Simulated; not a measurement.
Results of a calculation; reference values are marked as such.
Isoelectronic series with 54 electrons, each ion in its NIST ground configuration. Code: a radial shooting solver on a logarithmic mesh with Libxc functionals. Model: Dirac Kohn-Sham, PBEsol, spin-unpolarised, spherical densities, finite nucleus; open shells fill j = l - 1/2 first; Fermi nuclear charge, rms radius of each element as measured or else 0.836 A^(1/3) + 0.57 fm. Total energies (hartree) and orbital eigenvalues (hartree) (* marks an orbital that is empty in some or all of the ions):

ion,configuration,E (hartree),5p3/2*,5p1/2*
Xe,[Xe],-7446.95683,-0.28882,-0.33458
Pr5+,[Xe],-9233.7131,-2.77811,-2.92190
Gd10+,[Kr] 4d10 4f5 5s2 5p1,-11247.5843,-5.95569,-6.21664
Tm15+,[Kr] 4d10 4f8,-13500.3951,-10.22593,-10.68517
W20+,[Kr] 4d10 4f8,-16001.7718,-15.89359,-16.67547
Au25+,[Kr] 4d10 4f8,-18761.2977,-22.65757,-23.89904
Po30+,[Kr] 4d10 4f8,-21793.5755,-30.50790,-32.38533
Ac35+,[Kr] 4d10 4f8,-25116.8228,-39.44501,-42.18461
Pu40+,[Kr] 4d10 4f8,-28752.8329,-49.47492,-53.36618
Es45+,[Kr] 4d10 4f8,-32731.9059,-60.60702,-66.02159

Time and hardware: 10 timed runs behind this needed 0.08 to 0.12 s of wall time each (median 0.09 s), on one thread (processor not recorded).
